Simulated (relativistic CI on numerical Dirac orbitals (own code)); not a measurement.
Level scheme of Cn LIX

Method of calculation: Dirac-Coulomb-Breit CI, orbitals from a KLI potential per configuration, model QED, unscaled Slater integrals (own radial code, finite nucleus).

Configurations in the expansion (outside the closed core [Ar] 3d10 4d10): 4s2 4p6 4f8, 4s2 4p6 4f7 5s, 4s2 4p5 4f9, 4s 4p6 4f9, 4p6 4f9 5s. Levels of other configurations are missing.

The lowest level is 4s2 4p6 4f8 5G_6, with 28 % of that term; Hund's rules for 4s2 4p6 4f8 give 7F with J = 6, of which the calculation keeps J, while another term leads.

```
No.  Configuration  Term   J  E (cm⁻¹)   %  Landé g   jj configuration (%)
  1    4s2 4p6 4f8    5G   6         0  28    1.187           4f7/2^2 (96)
  2    4s2 4p6 4f8    3F   4     16386  27    1.194           4f7/2^2 (97)
  3    4s2 4p6 4f8    3P   2     76925  24    1.227           4f7/2^2 (93)
  4    4s2 4p6 4f8    3P   0    171843  50                    4f7/2^2 (83)
  5    4s2 4p6 4f8    5G   5    279562  30    1.279   4f5/2^5 4f7/2^3 (95)
  6    4s2 4p6 4f8    7F   6    282116  31    1.156   4f5/2^5 4f7/2^3 (93)
  7    4s2 4p6 4f8    5D   3    298335  22    1.236   4f5/2^5 4f7/2^3 (96)
  8    4s2 4p6 4f8    5D   4    320079  30    1.120   4f5/2^5 4f7/2^3 (95)
  9    4s2 4p6 4f8    3M  10    322657  41    1.078   4f5/2^5 4f7/2^3 (99)
 10    4s2 4p6 4f8    3I   7    332370  29    1.102   4f5/2^5 4f7/2^3 (99)
 11    4s2 4p6 4f8    5D   1    336127  38    1.206   4f5/2^5 4f7/2^3 (93)
 12    4s2 4p6 4f8    3K   8    352547  36    1.089   4f5/2^5 4f7/2^3 (98)
 13    4s2 4p6 4f8    3G   5    359381  26    1.100   4f5/2^5 4f7/2^3 (98)
 14    4s2 4p6 4f8    3L   9    362541  33    1.089   4f5/2^5 4f7/2^3 (98)
 15    4s2 4p6 4f8    3H   6    373848  32    1.066   4f5/2^5 4f7/2^3 (98)
 16    4s2 4p6 4f8    3H   5    375904  26    1.111   4f5/2^5 4f7/2^3 (99)
 17    4s2 4p6 4f8    3F   3    377956  21    1.017   4f5/2^5 4f7/2^3 (96)
 18    4s2 4p6 4f8    3I   7    390314  31    1.069   4f5/2^5 4f7/2^3 (98)
 19    4s2 4p6 4f8    3F   2    393915  38    0.859   4f5/2^5 4f7/2^3 (94)
 20    4s2 4p6 4f8    3P   2    419392  28    1.437   4f5/2^5 4f7/2^3 (92)
 21    4s2 4p6 4f8    5D   3    427573  25    1.291   4f5/2^5 4f7/2^3 (95)
 22    4s2 4p6 4f8    3F   4    429929  20    1.072   4f5/2^5 4f7/2^3 (94)
 23    4s2 4p6 4f8    3H   6    431939  27    1.111   4f5/2^5 4f7/2^3 (94)
 24    4s2 4p6 4f8    3K   8    437121  35    1.078   4f5/2^5 4f7/2^3 (96)
 25    4s2 4p6 4f8    3H   4    437307  20    1.059   4f5/2^5 4f7/2^3 (93)
 26    4s2 4p6 4f8    3F   2    445576  31    1.051   4f5/2^5 4f7/2^3 (91)
 27    4s2 4p6 4f8    3P   0    457319  45            4f5/2^5 4f7/2^3 (75)
 28    4s2 4p6 4f8    3H   5    461507  22    1.035   4f5/2^5 4f7/2^3 (94)
 29    4s2 4p6 4f8    3I   7    476269  33    1.084   4f5/2^5 4f7/2^3 (97)
 30    4s2 4p6 4f8    3D   1    480627  31    0.883   4f5/2^5 4f7/2^3 (94)
 31    4s2 4p6 4f8    3F   3    501774  34    1.042   4f5/2^5 4f7/2^3 (94)
 32    4s2 4p6 4f8    3D   1    525648  50    0.895   4f5/2^5 4f7/2^3 (93)
 33    4s2 4p6 4f8    3I   6    528961  25    1.027   4f5/2^5 4f7/2^3 (87)
 34    4s2 4p6 4f8    3H   4    542083  27    1.004   4f5/2^5 4f7/2^3 (90)
 35    4s2 4p6 4f8    3F   2    568611  32    1.022   4f5/2^5 4f7/2^3 (85)
 36    4s2 4p6 4f8    3G   4    570759  33    1.032   4f5/2^5 4f7/2^3 (88)
 37    4s2 4p6 4f8    3G   3    579360  29    0.998   4f5/2^5 4f7/2^3 (88)
 38    4s2 4p6 4f8    7F   4    583575  43    1.346   4f5/2^4 4f7/2^4 (91)
 39    4s2 4p6 4f8    3H   5    588390  28    1.031   4f5/2^5 4f7/2^3 (88)
 40    4s2 4p6 4f8    7F   6    597981  31    1.122   4f5/2^4 4f7/2^4 (93)
 41    4s2 4p6 4f8    7F   2    603164  40    1.317   4f5/2^4 4f7/2^4 (92)
 42    4s2 4p6 4f8    7F   5    606131  40    1.222   4f5/2^4 4f7/2^4 (89)
 43    4s2 4p6 4f8    7F   0    619970  43            4f5/2^4 4f7/2^4 (92)
 44    4s2 4p6 4f8    5H   7    629276  42    1.100   4f5/2^4 4f7/2^4 (99)
 45    4s2 4p6 4f8    5L  10    630116  43    1.052   4f5/2^4 4f7/2^4 (98)
 46    4s2 4p6 4f8    5L   9    636282  52    1.076   4f5/2^4 4f7/2^4 (97)
 47    4s2 4p6 4f8    5L   8    642879  41    1.092   4f5/2^4 4f7/2^4 (98)
 48    4s2 4p6 4f8    5D   3    646082  20    1.110   4f5/2^4 4f7/2^4 (92)
 49    4s2 4p6 4f8    5I   4    655174  26    1.013   4f5/2^4 4f7/2^4 (96)
 50    4s2 4p6 4f8    5H   6    656839  41    1.115   4f5/2^4 4f7/2^4 (98)
 51    4s2 4p6 4f8    3O  12    657425  63    1.042  4f5/2^4 4f7/2^4 (100)
 52    4s2 4p6 4f8    3N  11    660785  55    1.043  4f5/2^4 4f7/2^4 (100)
 53    4s2 4p6 4f8    5F   5    670996  19    1.047   4f5/2^4 4f7/2^4 (97)
 54    4s2 4p6 4f8    5I   8    674487  29    1.061   4f5/2^4 4f7/2^4 (98)
 55    4s2 4p6 4f8    5K   9    675105  44    1.065   4f5/2^4 4f7/2^4 (99)
 56    4s2 4p6 4f8    5H   4    679245  21    1.113   4f5/2^4 4f7/2^4 (94)
 57    4s2 4p6 4f8    5I   7    684293  38    1.082   4f5/2^4 4f7/2^4 (97)
 58    4s2 4p6 4f8    5G   6    684559  23    1.057   4f5/2^4 4f7/2^4 (98)
 59    4s2 4p6 4f8    5G   2    690788  38    0.897   4f5/2^4 4f7/2^4 (95)
 60    4s2 4p6 4f8    5H   3    691827  28    0.853   4f5/2^4 4f7/2^4 (96)
 61    4s2 4p6 4f8    3M  10    692748  72    1.064  4f5/2^4 4f7/2^4 (100)
 62    4s2 4p6 4f8    5I   5    697805  24    1.020   4f5/2^4 4f7/2^4 (97)
 63    4s2 4p6 4f8    5D   1    700757  32    1.541   4f5/2^4 4f7/2^4 (91)
 64    4s2 4p6 4f8    5G   4    707739  24    1.075   4f5/2^4 4f7/2^4 (98)
 65    4s2 4p6 4f8    5F   1    709928  30    1.021   4f5/2^4 4f7/2^4 (91)
 66    4s2 4p6 4f8    3K   8    711658  44    1.038   4f5/2^4 4f7/2^4 (99)
 67    4s2 4p6 4f8    5H   7    711749  35    1.116   4f5/2^4 4f7/2^4 (99)
 68    4s2 4p6 4f8    5P   3    716265  23    1.195   4f5/2^4 4f7/2^4 (93)
 69    4s2 4p6 4f8    3I   6    718931  25    1.057   4f5/2^4 4f7/2^4 (96)
 70    4s2 4p6 4f8    3H   5    723232  27    1.029   4f5/2^4 4f7/2^4 (95)
```

Energies count from the lowest computed level. Filled j subshells are mostly left out of the jj labels.

The mean weight of the leading LS term, summed over parents, in these 70 levels is 33 %, and that of the leading jj configuration (from the same eigenvectors) 95 %, so jj coupling describes them better and the LS labels are nominal.

At this charge energies of transitions that change n are usually good to better than 1 %, and those within a shell (Δn = 0) to a few per cent.

LS names give the leading component of a level, which can be under half, so a name can repeat, a term be missing and a line seem to break the LS rules.

Cost: the run behind this took 1.1 s of wall time on one thread (processor not recorded).
